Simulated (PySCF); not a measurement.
PySCF job for Be₂O, SMILES [O]([Be])[Be] (connectivity only; charge and spin as stated), neutral, multiplicity 1, r2SCAN/def2-TZVPD. Geometry: B3LYP-D3(BJ)/def2-TZVPD. The geometry has at least one imaginary mode, so it is a saddle point at that level.

```python
import numpy as np
from pyscf import gto, scf, dft, lo
from pyscf.data import radii
from pyscf.prop.polarizability import rks as pol

mol = gto.M(
    atom='''
    Be    0.00000000    0.00000000   -1.40491684
    O     0.00000000    0.00000000    0.00000000
    Be    0.00000000    0.00000000    1.40491684
    ''',
    basis='def2-TZVPD',
    charge=0,
    spin=0,
    symmetry=True,
    symmetry_subgroup='D2h',
    max_memory=1600,
    verbose=4,
)
mf = dft.RKS(mol, xc='r2scan').density_fit(auxbasis='def2-universal-jkfit')
mf.grids.level = 4
mf.conv_tol = 1e-10
mf.max_cycle = 100
mf.kernel()
mf.analyze()

# [left out here: the lines that compute and print the populations, bond orders and multipoles]
```

Output:

```
PySCF version 2.14.0

[INPUT] verbose = 4
[INPUT] num. atoms = 3
[INPUT] num. electrons = 16
[INPUT] charge = 0
[INPUT] spin (= nelec alpha-beta = 2S) = 0
[INPUT] symmetry True subgroup D2h
[INPUT] Mole.unit = angstrom
[INPUT] Symbol           X                Y                Z      unit          X                Y                Z       unit  Magmom
[INPUT]  1 Be     0.000000000000   0.000000000000  -1.404916840000 AA    0.000000000000   0.000000000000  -2.654908055389 Bohr   0.0
[INPUT]  2 O      0.000000000000   0.000000000000   0.000000000000 AA    0.000000000000   0.000000000000   0.000000000000 Bohr   0.0
[INPUT]  3 Be     0.000000000000   0.000000000000   1.404916840000 AA    0.000000000000   0.000000000000   2.654908055389 Bohr   0.0

nuclear repulsion = 27.1195832389909
point group symmetry = Dooh, use subgroup D2h
symmetry origin: [0. 0. 0.]
symmetry axis x: [1. 0. 0.]
symmetry axis y: [0. 1. 0.]
symmetry axis z: [0. 0. 1.]
num. orbitals of irrep Ag = 23
num. orbitals of irrep B1g = 4
num. orbitals of irrep B2g = 8
num. orbitals of irrep B3g = 8
num. orbitals of irrep Au = 2
num. orbitals of irrep B1u = 17
num. orbitals of irrep B2u = 11
num. orbitals of irrep B3u = 11
number of shells = 34
number of NR pGTOs = 117
number of NR cGTOs = 84
basis = def2-TZVPD
ecp = {}


******** <class 'pyscf.df.df_jk.DFSymAdaptedRKS'> ********
method = DFSymAdaptedRKS
initial guess = minao
damping factor = 0
level_shift factor = 0
DIIS = <class 'pyscf.scf.diis.CDIIS'>
diis_start_cycle = 1
diis_space = 8
diis_damp = 0
SCF conv_tol = 1e-10
SCF conv_tol_grad = None
SCF max_cycles = 100
direct_scf = False
XC library pyscf.dft.libxc version 7.1.2
    S. Lehtola, C. Steigemann, M. J. T. Oliveira, and M. A. L. Marques,  SoftwareX 7, 1–5 (2018)
XC functionals = r2scan
    J. W. Furness, A. D. Kaplan, J. Ning, J. P. Perdew, and J. Sun,  J. Phys. Chem. Lett. 11, 8208–8215 (2020)
    J. W. Furness, A. D. Kaplan, J. Ning, J. P. Perdew, and J. Sun,  J. Phys. Chem. Lett. 11, 9248–9248 (2020)
    J. W. Furness, A. D. Kaplan, J. Ning, J. P. Perdew, and J. Sun,  J. Phys. Chem. Lett. 11, 8208–8215 (2020)
    J. W. Furness, A. D. Kaplan, J. Ning, J. P. Perdew, and J. Sun,  J. Phys. Chem. Lett. 11, 9248–9248 (2020)
radial grids:
    Treutler-Ahlrichs [JCP 102, 346 (1995); DOI:10.1063/1.469408] (M4) radial grids

becke partition: Becke, JCP 88, 2547 (1988); DOI:10.1063/1.454033
pruning grids: <function nwchem_prune>
grids dens level: 4
symmetrized grids: True
atomic radii adjust function: <function treutler_atomic_radii_adjust>
small_rho_cutoff = 0
Freeze 0 electrons in irreps []
    16 free electrons in irreps Ag B1g B2g B3g Au B1u B2u B3u
Set gradient conv threshold to 1e-05
Initial guess from minao.
tot grids = 84016
init E= -104.861542263821
HOMO (Ag) = -0.174271276469923  LUMO (B1u) = -0.157059246777478  gap/eV = 0.46836
cycle= 1 E= -104.462183372505  delta_E= 0.399  |g|= 1.03  |ddm|= 2.18
HOMO (B2u) = -0.110094186241135  LUMO (B3u) = -0.110094186241135  gap/eV = -0.00000

WARN: B1u HOMO -0.110166083387908 > system LUMO -0.110094186241135


WARN: B2u HOMO -0.110094186241135 > system LUMO -0.110094186241135

cycle= 2 E= -101.767812932057  delta_E= 2.69  |g|= 2.77  |ddm|= 2.94
HOMO (Ag) = -0.17191501761237  LUMO (B1u) = -0.154333300946695  gap/eV = 0.47842
cycle= 3 E= -104.637011453421  delta_E= -2.87  |g|= 0.331  |ddm|= 2.61
HOMO (Ag) = -0.169946180007283  LUMO (B1u) = -0.15609940206931  gap/eV = 0.37679
cycle= 4 E= -104.66777943308  delta_E= -0.0308  |g|= 0.0323  |ddm|= 0.483
HOMO (Ag) = -0.168281644790177  LUMO (B1u) = -0.154401868918104  gap/eV = 0.37769
cycle= 5 E= -104.668076612771  delta_E= -0.000297  |g|= 0.00245  |ddm|= 0.055
HOMO (Ag) = -0.168260655207078  LUMO (B1u) = -0.15445644121289  gap/eV = 0.37563
cycle= 6 E= -104.668079616871  delta_E= -3e-06  |g|= 0.000416  |ddm|= 0.0114
HOMO (Ag) = -0.168204187373693  LUMO (B1u) = -0.154412697681186  gap/eV = 0.37529
cycle= 7 E= -104.668079714119  delta_E= -9.72e-08  |g|= 4.21e-05  |ddm|= 0.0026
HOMO (Ag) = -0.168213796956387  LUMO (B1u) = -0.15442440218755  gap/eV = 0.37523
cycle= 8 E= -104.668079715869  delta_E= -1.75e-09  |g|= 7.15e-06  |ddm|= 0.000401
HOMO (Ag) = -0.168213748992482  LUMO (B1u) = -0.154424498107741  gap/eV = 0.37522
cycle= 9 E= -104.668079715916  delta_E= -4.73e-11  |g|= 1.36e-06  |ddm|= 6.14e-05
HOMO (Ag) = -0.168213915252373  LUMO (B1u) = -0.154424668762572  gap/eV = 0.37522
Extra cycle  E= -104.668079715915  delta_E= 7.11e-13  |g|= 2.97e-06  |ddm|= 7.55e-06
converged SCF energy = -104.668079715915
**** SCF Summaries ****
Total Energy =                        -104.668079715915411
Nuclear Repulsion Energy =              27.119583238990856
One-electron Energy =                 -196.134810215770386
Two-electron Energy =                   64.347147260864119
Two-electron Coulomb Energy =           78.587461795026712
DFT Exchange-Correlation Energy =      -14.240314534162589
HOMO-LUMO gap [eV] =                     0.375224509158907
Wave-function symmetry = Ag
occupancy for each irrep:     Ag  B1g  B2g  B3g   Au  B1u  B2u  B3u
                               4    0    0    0    0    2    1    1
**** MO energy ****
MO #1 (Ag #1), energy= -18.9523396320166 occ= 2
MO #2 (B1u #1), energy= -3.96793818708597 occ= 2
MO #3 (Ag #2), energy= -3.96792589011269 occ= 2
MO #4 (Ag #3), energy= -0.924498767508169 occ= 2
MO #5 (B1u #2), energy= -0.43725463517907 occ= 2
MO #6 (B2u #1), energy= -0.327480688379358 occ= 2
MO #7 (B3u #1), energy= -0.327480688064174 occ= 2
MO #8 (Ag #4), energy= -0.168213915252373 occ= 2
MO #9 (B1u #3), energy= -0.154424668762572 occ= 0
MO #10 (B3g #1), energy= -0.0305135016692293 occ= 0
MO #11 (B2g #1), energy= -0.0305135012222646 occ= 0
MO #12 (B2u #2), energy= -0.00753614108155115 occ= 0
MO #13 (B3u #2), energy= -0.00753614078358006 occ= 0
MO #14 (Ag #5), energy= 0.0419103185379157 occ= 0
MO #15 (B1u #4), energy= 0.070133612673752 occ= 0
MO #16 (Ag #6), energy= 0.0737820317422546 occ= 0
MO #17 (B2u #3), energy= 0.118273237959458 occ= 0
MO #18 (B3u #3), energy= 0.118273238441731 occ= 0
MO #19 (B2g #2), energy= 0.122677908200477 occ= 0
MO #20 (B3g #2), energy= 0.122677908263074 occ= 0
MO #21 (B1u #5), energy= 0.13545615140101 occ= 0
MO #22 (B2u #4), energy= 0.176772102062508 occ= 0
MO #23 (B3u #4), energy= 0.176772101930967 occ= 0
MO #24 (Ag #7), energy= 0.184233218744318 occ= 0
MO #25 (B1u #6), energy= 0.199738233427142 occ= 0
MO #26 (Ag #8), energy= 0.26749074266985 occ= 0
MO #27 (Ag #9), energy= 0.28870234459713 occ= 0
MO #28 (B1g #1), energy= 0.288702344694868 occ= 0
MO #29 (B2g #3), energy= 0.31517507527831 occ= 0
MO #30 (B3g #3), energy= 0.315175075208666 occ= 0
MO #31 (B1u #7), energy= 0.318332913745537 occ= 0
MO #32 (B2u #5), energy= 0.346157551556303 occ= 0
MO #33 (B3u #5), energy= 0.346157552083282 occ= 0
MO #34 (Ag #10), energy= 0.398168104704069 occ= 0
MO #35 (Au #1), energy= 0.411107954444847 occ= 0
MO #36 (B1u #8), energy= 0.411107992624949 occ= 0
MO #37 (B1u #9), energy= 0.480891944694938 occ= 0
MO #38 (Ag #11), energy= 0.519425859108619 occ= 0
MO #39 (B2g #4), energy= 0.526877643844589 occ= 0
MO #40 (B3g #4), energy= 0.526877643544918 occ= 0
MO #41 (B2u #6), energy= 0.590599857448888 occ= 0
MO #42 (B3u #6), energy= 0.590599857875123 occ= 0
MO #43 (Ag #12), energy= 0.606539201371042 occ= 0
MO #44 (B1g #2), energy= 0.606539813102071 occ= 0
MO #45 (Ag #13), energy= 0.684048065668257 occ= 0
MO #46 (B1u #10), energy= 0.736853633692687 occ= 0
MO #47 (Ag #14), energy= 0.813864872778975 occ= 0
MO #48 (B2u #7), energy= 0.836214051229107 occ= 0
MO #49 (B3u #7), energy= 0.836214051742286 occ= 0
MO #50 (B1u #11), energy= 0.900054541509586 occ= 0
MO #51 (B3g #5), energy= 0.930457547341162 occ= 0
MO #52 (B2g #5), energy= 0.930457547656096 occ= 0
MO #53 (B1u #12), energy= 1.23314018166249 occ= 0
MO #54 (Ag #15), energy= 1.35800017095132 occ= 0
MO #55 (B1g #3), energy= 1.67559802057358 occ= 0
MO #56 (Ag #16), energy= 1.67559841620365 occ= 0
MO #57 (B2g #6), energy= 1.72830144225879 occ= 0
MO #58 (B3g #6), energy= 1.72830144213993 occ= 0
MO #59 (Ag #17), energy= 2.4610075870522 occ= 0
MO #60 (B2u #8), energy= 2.70158289364079 occ= 0
MO #61 (B3u #8), energy= 2.70158289461677 occ= 0
MO #62 (B1u #13), energy= 3.12403614770106 occ= 0
MO #63 (Ag #18), energy= 3.30048412385405 occ= 0
MO #64 (B2u #9), energy= 5.1023200000576 occ= 0
MO #65 (B3u #9), energy= 5.10231999995697 occ= 0
MO #66 (Au #2), energy= 5.16217752040182 occ= 0
MO #67 (B1u #14), energy= 5.16217961685476 occ= 0
MO #68 (B2u #10), energy= 5.20336116033037 occ= 0
MO #69 (B3u #10), energy= 5.20336116033039 occ= 0
MO #70 (B1u #15), energy= 5.39012149076057 occ= 0
MO #71 (B2u #11), energy= 5.46856854750769 occ= 0
MO #72 (B3u #11), energy= 5.46856854755508 occ= 0
MO #73 (B2g #7), energy= 5.93216881404923 occ= 0
MO #74 (B3g #7), energy= 5.93216881396157 occ= 0
MO #75 (Ag #19), energy= 6.35604099443536 occ= 0
MO #76 (B1g #4), energy= 6.41785439113675 occ= 0
MO #77 (Ag #20), energy= 6.41786092230909 occ= 0
MO #78 (B3g #8), energy= 6.48762512349283 occ= 0
MO #79 (B2g #8), energy= 6.48762512354651 occ= 0
MO #80 (B1u #16), energy= 6.52023078563405 occ= 0
MO #81 (Ag #21), energy= 6.77864385011487 occ= 0
MO #82 (Ag #22), energy= 7.66700809188521 occ= 0
MO #83 (B1u #17), energy= 7.72171173493772 occ= 0
MO #84 (Ag #23), energy= 43.6437250294064 occ= 0
 ** Mulliken pop on meta-lowdin orthogonal AOs  **
 ** Mulliken pop  **
pop of  0 Be 1s           1.99984
pop of  0 Be 2s           0.95599
pop of  0 Be 3s           0.00419
pop of  0 Be 4s           0.00006
pop of  0 Be 5s           0.00235
pop of  0 Be 2px          0.03649
pop of  0 Be 2py          0.03649
pop of  0 Be 2pz          0.08787
pop of  0 Be 3px          0.00214
pop of  0 Be 3py          0.00214
pop of  0 Be 3pz          0.00637
pop of  0 Be 4px          0.00008
pop of  0 Be 4py          0.00008
pop of  0 Be 4pz          0.00251
pop of  0 Be 5px          0.00065
pop of  0 Be 5py          0.00065
pop of  0 Be 5pz          0.00595
pop of  0 Be 3dxy         0.00000
pop of  0 Be 3dyz         0.00029
pop of  0 Be 3dz^2        0.00626
pop of  0 Be 3dxz         0.00029
pop of  0 Be 3dx2-y2      0.00000
pop of  1 O 1s            1.99995
pop of  1 O 2s            1.93759
pop of  1 O 3s            0.04833
pop of  1 O 4s            0.00167
pop of  1 O 5s            0.01376
pop of  1 O 6s            0.00635
pop of  1 O 2px           1.89613
pop of  1 O 2py           1.89613
pop of  1 O 2pz           1.81493
pop of  1 O 3px           0.02305
pop of  1 O 3py           0.02305
pop of  1 O 3pz           0.00088
pop of  1 O 4px           0.00006
pop of  1 O 4py           0.00006
pop of  1 O 4pz           0.00729
pop of  1 O 5px           0.00074
pop of  1 O 5py           0.00074
pop of  1 O 5pz           0.00001
pop of  1 O 3dxy          0.00000
pop of  1 O 3dyz         -0.00000
pop of  1 O 3dz^2         0.00673
pop of  1 O 3dxz          0.00000
pop of  1 O 3dx2-y2       0.00000
pop of  1 O 4dxy          0.00000
pop of  1 O 4dyz         -0.00000
pop of  1 O 4dz^2         0.00093
pop of  1 O 4dxz         -0.00000
pop of  1 O 4dx2-y2       0.00000
pop of  1 O 5dxy          0.00000
pop of  1 O 5dyz          0.00000
pop of  1 O 5dz^2         0.01726
pop of  1 O 5dxz          0.00000
pop of  1 O 5dx2-y2       0.00000
pop of  1 O 4f-3          0.00000
pop of  1 O 4f-2          0.00000
pop of  1 O 4f-1          0.00072
pop of  1 O 4f+0          0.00150
pop of  1 O 4f+1          0.00072
pop of  1 O 4f+2          0.00000
pop of  1 O 4f+3          0.00000
pop of  2 Be 1s           1.99984
pop of  2 Be 2s           0.95599
pop of  2 Be 3s           0.00419
pop of  2 Be 4s           0.00006
pop of  2 Be 5s           0.00235
pop of  2 Be 2px          0.03649
pop of  2 Be 2py          0.03649
pop of  2 Be 2pz          0.08787
pop of  2 Be 3px          0.00214
pop of  2 Be 3py          0.00214
pop of  2 Be 3pz          0.00637
pop of  2 Be 4px          0.00008
pop of  2 Be 4py          0.00008
pop of  2 Be 4pz          0.00251
pop of  2 Be 5px          0.00065
pop of  2 Be 5py          0.00065
pop of  2 Be 5pz          0.00595
pop of  2 Be 3dxy         0.00000
pop of  2 Be 3dyz         0.00029
pop of  2 Be 3dz^2        0.00626
pop of  2 Be 3dxz         0.00029
pop of  2 Be 3dx2-y2      0.00000
 [note: PySCF takes these on meta-Lowdin orbitals]
 ** Mulliken atomic charges  **
charge of    0Be =      0.84930
charge of    1O =     -1.69860
charge of    2Be =      0.84930
Dipole moment(X, Y, Z, Debye):  0.00000,  0.00000, -0.00000
Mulliken charges [-0.2908  0.5816 -0.2908] spin [0. 0. 0.]
lowdin charges [ 0.251  -0.5021  0.251 ] spin [0. 0. 0.]
meta_lowdin charges [ 0.8493 -1.6986  0.8493] spin [0. 0. 0.]
IAO charges [ 0.9271 -1.8542  0.9271] spin [0. 0. 0.]
bond order Be1-O2: Mayer 1.449, Wiberg (Lowdin) 1.734
bond order Be1-Be3: Mayer 0.955, Wiberg (Lowdin) 0.904
bond order O2-Be3: Mayer 1.449, Wiberg (Lowdin) 1.734
dipole / D [0. 0. 0.] traceless quadrupole (Buckingham) / D A [[ 0.5381  0.      0.    ]
 [ 0.      0.5381  0.    ]
 [ 0.      0.     -1.0763]]
ESP charges [ 0.033  -0.0661  0.033 ]
Isotropic polarizability 117.921382491
Polarizability anisotropy 152.233496747
```

The run converged.

Cost: around 27 core-seconds (rough).
